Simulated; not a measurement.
Ni3+, 25 electrons, occupied as [Ar] 3d7.

Method: scalar-relativistic Kohn-Sham, r2SCAN, spin-polarised, spherical densities, finite nucleus; open shells are filled with parallel spins first; meta-GGA in the generalised Kohn-Sham scheme; Fermi nuclear charge, rms radius 3.7757 fm; computed with a radial shooting solver on a logarithmic mesh with Libxc functionals.

Energy parts (eV):
part                      energy
total                 -41321.311
kinetic                41898.962
electron-nucleus      -98195.671
Hartree                16677.223
exchange-correlation   -1701.824

Orbitals (lengths in bohr, moments of r in powers of bohr; r(max) is where P^2 peaks):
orbital  occ.  eigenvalue (eV)     <r^2>  <1/r>   r(max)
1s up       1        -8278.715  0.003938  28.09  0.03540
1s down     1        -8278.730  0.003938  28.09  0.03540
2s up       1        -1033.107   0.07068  6.083   0.2044
2s down     1        -1030.736   0.07045  6.093   0.2042
2p up       3        -892.5888   0.05697  5.954   0.1650
2p down     3        -890.7959   0.05673  5.963   0.1648
3s up       1        -156.3543    0.6203  1.933   0.6373
3s down     1        -151.6266    0.6260  1.921   0.6385
3p up       3        -114.9596    0.6912  1.790   0.6447
3p down     3        -110.2648    0.7011  1.776   0.6466
3d up       5         -49.0740    0.9792  1.469   0.6201
3d down     2         -44.5337     1.050  1.439   0.6270

The highest occupied level is 3d down at -44.534 eV. The spin density at the nucleus is -0.725 e/bohr^3 (1s 0.015, 2s -2.657, 3s 1.917). The density falls to 0.001 e/bohr^3 at r = 2.65 bohr. Spin moment in Bohr magnetons: 3. The electron density at the nucleus is 1.976e+04 e/bohr^3 (large components only). Summed over all electrons, <r^2> = 12.91 bohr^2, which gives a Langevin (diamagnetic) susceptibility term of -10.2 x 10^-6 cm^3/mol.

The calculation behind this took 0.14 s of wall time on one thread (processor not recorded).
